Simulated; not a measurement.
Au(NCMe)F (C₂H₃AuFN), relaxed as a singlet with RKS PBE0-D4/def2-SVP, starting from the GFN2-xTB geometry. Force threshold 0.02 eV/Å.

In the def2 sets Au takes a core potential; there is no spin–orbit coupling.

Start:

Cartesian coordinates in Å:
```
Au -2.6957 0.1187 0.1234
N -0.8790 0.0315 0.0376
C 0.2694 -0.0157 -0.0142
C 1.6928 -0.0750 -0.0777
H 2.1183 0.3443 0.8342
H 2.0462 0.4974 -0.9358
H 2.0133 -1.1121 -0.1805
F -4.5653 0.2108 0.2131
```

**Question.** Estimate the energy that the relaxation releases and the steps that it takes.

**Answer.** 17.4 kJ/mol, in 4 steps; 8 s on 4 threads of Arm Neoverse V2 on a shared host. No frequencies were taken in this run, so the end may be a saddle point.

**Question.** Does the start keep its bonding and symmetry?

**Answer.** By distances, no bond broke or formed. The bond that changes most is Au1–N2, from 1.82 to 1.94 Å (atoms count from 1). Point group C3v at the start, C3v at the end, both within 0.05 Å.

**Question.** Predict the relaxed structure.

**Answer.** 
```xyz
8

Au   -2.791    0.124    0.128
N    -0.860    0.034    0.038
C     0.291   -0.015   -0.014
C     1.735   -0.077   -0.080
H     2.171    0.344    0.838
H     2.097    0.498   -0.944
H     2.062   -1.122   -0.184
F    -4.704    0.214    0.218
```
Bond lengths: 1 × Au–N 1.94 Å; 1 × Au–F 1.92 Å; 1 × C–N 1.15 Å; 1 × C–C 1.45 Å; 3 × C–H 1.10 Å.
